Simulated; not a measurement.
Species: I I. Configuration: [Kr] 4d10 5s2 5p5.

Calculated with a radial shooting solver on a logarithmic mesh with Libxc functionals: Dirac Kohn-Sham, PBEsol, spin-unpolarised, spherical densities, finite nucleus; open shells are shared between the two j in proportion to 2j + 1; Fermi nuclear charge, rms radius 4.75 fm.

Energy parts (hartree):
part                        energy
total                  -7115.81789
kinetic                 7541.27779
electron-nucleus      -17296.70582
Hartree                 2818.19014
exchange-correlation    -178.58000

Orbitals (lengths in bohr, moments of r in powers of bohr; r(max) is where P^2 peaks):
| orbital | occ. | eigenvalue (hartree) | r(max) |
|---|---|---|---|
| 1s1/2 | 2 | -1210.587 | 0.01754 |
| 2s1/2 | 2 | -186.9882 | 0.09929 |
| 2p1/2 | 2 | -175.4719 | 0.07614 |
| 2p3/2 | 4 | -164.5021 | 0.08094 |
| 3s1/2 | 2 | -37.73198 | 0.2860 |
| 3p1/2 | 2 | -32.96772 | 0.2724 |
| 3p3/2 | 4 | -30.90370 | 0.2831 |
| 3d3/2 | 4 | -22.49926 | 0.2299 |
| 3d5/2 | 6 | -22.06505 | 0.2330 |
| 4s1/2 | 2 | -6.61983 | 0.6808 |
| 4p1/2 | 2 | -4.95691 | 0.6987 |
| 4p3/2 | 4 | -4.55361 | 0.7231 |
| 4d3/2 | 4 | -1.88067 | 0.7737 |
| 4d5/2 | 6 | -1.81759 | 0.7823 |
| 5s1/2 | 2 | -0.64038 | 1.703 |
| 5p1/2 | 1.66667 | -0.28653 | 1.967 |
| 5p3/2 | 3.33333 | -0.24934 | 2.058 |

The highest occupied level is 5p3/2 at -6.785 eV. The electron density at the nucleus is 2.487e+05 e/bohr^3. For comparison, the ionisation energy in NIST's Atomic Spectra Database is 10.451 eV (measured). In exact Kohn-Sham theory the highest level is minus the ionisation energy, but local and semilocal functionals leave it too shallow, through self-interaction and a potential that decays too fast; potentials with the right tail come closer. The density falls to 0.001 e/bohr^3 at r = 4.51 bohr.

Beside tabulated values, note that spin-unpolarised runs miss the spin-polarisation part of the exchange energy of open shells.

The calculation behind this took 0.16 s on one thread (processor not recorded).
